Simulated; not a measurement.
Results of a calculation; reference values are marked as such.
Species: Au2+. Configuration: [Kr] 4d10 4f14 5s2 5p5 5d9 5f1 (not the ground configuration). Level of theory: non-relativistic Kohn-Sham, r2SCAN, spin-polarised, spherical densities, point nucleus; open shells are filled with parallel spins first (spin-orbit coupling, left out, can overturn this in heavy ions); meta-GGA in the generalised Kohn-Sham scheme; relativity is left out, which matters for an element this heavy (a radial shooting solver on a logarithmic mesh with Libxc functionals).

Local quantities along the radius. ELF = 1/(1 + alpha^2) is the electron localisation function; alpha = (tau - tau_W)/tau_unif compares the Pauli kinetic energy density with that of the uniform gas (summed over spins).

```
   r/bohr * ELF (the largest magnitude, 0.999, reaches the edge; | marks zero)
 0.001214 |                                                      *
 0.001685 |                                                      *
  0.00232 |                                                      *
 0.003221 |                                                      *
 0.004471 |                                                      *
 0.006158 |                                                      *
 0.008548 |                                                     *
  0.01177 |                                                   *
  0.01634 |                                          *
  0.02268 |                      *
  0.03124 |                  *
  0.04337 |                                *
  0.05972 |                                      *
   0.0829 |                         *
   0.1151 |                      *
   0.1585 |                                     *
     0.22 |                        *
    0.303 |                    *
   0.4206 |                                       *
   0.5839 |                           *
   0.8041 |               *
    1.116 |                                    *
    1.537 |                              *
    2.134 |         *
    2.962 |*
    4.079 |*
    5.663 |*
    7.798 |*
    10.83 *
    15.03 *
```

On this mesh the ELF has minima near r = 0.027, 0.097, 0.26, 0.69 bohr, which separate the shells, and maxima near 0.060 (0.71), 0.16 (0.69), 0.42 (0.72), 1.1 (0.67).

Run time: the calculation behind this needed 0.34 s of wall time on one thread (processor not recorded).
